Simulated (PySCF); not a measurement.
C7H14Si.
Bonds: C1–C2 (double), C2–C3, C3–C4 (double), C3–C5, C5–C6, C6–Si7, Si7–C8. Hydrogens: H9, H10 on C1; H11 on C2; H12, H13 on C4; H14, H15 on C5; H16, H17 on C6; H18, H19 on Si7; H20, H21, H22 on C8.

Level of theory: PBE0-D3(BJ)/def2-SVP geometry optimisation, gas phase (PySCF).

Question: List the bond lengths, angles and torsions at this level.

Answer: 
| bond | length (bohr) | order |
| --- | --- | --- |
| C1=C2 | 2.532 | double |
| C2–C3 | 2.771 | single |
| C3=C4 | 2.541 | double |
| C3–C5 | 2.848 | single |
| C5–C6 | 2.900 | single |
| C6–Si7 | 3.566 | single |
| Si7–C8 | 3.555 | single |
| C1–H9 | 2.064 | single |
| C1–H10 | 2.066 | single |
| C2–H11 | 2.071 | single |
| C4–H12 | 2.066 | single |
| C4–H13 | 2.067 | single |
| C5–H14, C5–H15 | 2.083 | single |
| C6–H16, C6–H17 | 2.085 | single |
| Si7–H18, Si7–H19 | 2.832 | single |
| C8–H20, C8–H21, C8–H22 | 2.081 | single |

Bonds in one row agree within 0.02 bohr and their mean is given. Orders are formal, as drawn. A selection of angles:
| angle | degrees |
| --- | --- |
| C2–C1–H9 | 121.0 |
| C2–C1–H10 | 122.3 |
| H9–C1–H10 | 116.7 |
| C1–C2–C3 | 126.6 |
| C1–C2–H11 | 118.4 |
| C3–C2–H11 | 115.0 |
| C2–C3–C4 | 119.5 |
| C2–C3–C5 | 119.2 |
| C4–C3–C5 | 121.3 |
| C3–C4–H12 | 121.4 |
| C3–C4–H13 | 121.3 |
| H12–C4–H13 | 117.3 |
| C3–C5–C6 | 113.1 |
| C3–C5–H14 | 108.9 |
| C6–C5–H14 | 109.5 |
| H14–C5–H15 | 105.9 |
| C5–C6–Si7 | 114.1 |
| C5–C6–H16 | 109.6 |
| Si7–C6–H16 | 108.5 |
| Si7–C6–H17 | 108.3 |
| H16–C6–H17 | 105.6 |
| C6–Si7–C8 | 111.2 |
| C6–Si7–H18 | 109.3 |
| C8–Si7–H18 | 109.7 |
| H18–Si7–H19 | 107.7 |
| Si7–C8–H20 | 111.2 |
| H20–C8–H21 | 108.1 |

Dihedral angles: C1–C2–C3–C4 -176° (antiperiplanar); C2–C3–C5–C6 77° (synclinal); C3–C5–C6–Si7 -178° (antiperiplanar); C5–C6–Si7–C8 62° (synclinal). The mirror-image conformer, all signs reversed, is as good.

Si7 (SiH2 silicon) is tetrahedral (angles from 107.7° to 111.2°). The 5 C–C bonds span 1.340 Å (C1=C2, drawn double) to 1.535 Å (C5–C6, drawn single), a spread of 0.195 Å. Of the pairs four or more bonds apart, H10···H15 is among the closest relative to their van der Waals radii: 2.23 Å, 93 % of the sum of Bondi's values.

Point group: C1 (no symmetry element, even within 0.4 Å). Whether it is a minimum is left open (no frequencies). One conformer, not necessarily the lowest.

Timing: the PBE0-D3(BJ)/def2-SVP geometry optimisation behind this (22 atoms in its input) took 45 s on one thread of Intel Xeon 6975P-C, with a peak memory of 0.77 GiB. The host was shared, so the time is rough.
